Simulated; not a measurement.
Results at the PBE0-D4/def2-TZVP geometry: HOMO energy (PBE/def2-TZVPP) -6.37 eV; HOMO–LUMO gap (PBE/def2-TZVPP) 4.96 eV; HOMO energy (PBE0/def2-TZVPP) -7.64 eV.

Each molecule was computed in one conformer, which needn't be the lowest.

Question: Which molecule gave them?
A. `FC[NH][AlH][SH]`
B. `NB[S][GeH3]`
C. `O/C=C/[SiH2]Cl`
D. `C1[SiH2][SiH2][Te]1`

Answer: A. The others give `C1[SiH2][SiH2][Te]1`: -5.22, 3.15, -6.21; `NB[S][GeH3]`: -5.88, 5.09, -7.06; `O/C=C/[SiH2]Cl`: -6.16, 4.87, -7.34.

Wall-clock time of a run on species here: PBE0-D4/def2-TZVP vibrational analysis, 65 s. It ran on 4 threads of Intel Xeon 6975P-C. Shared host; development build.
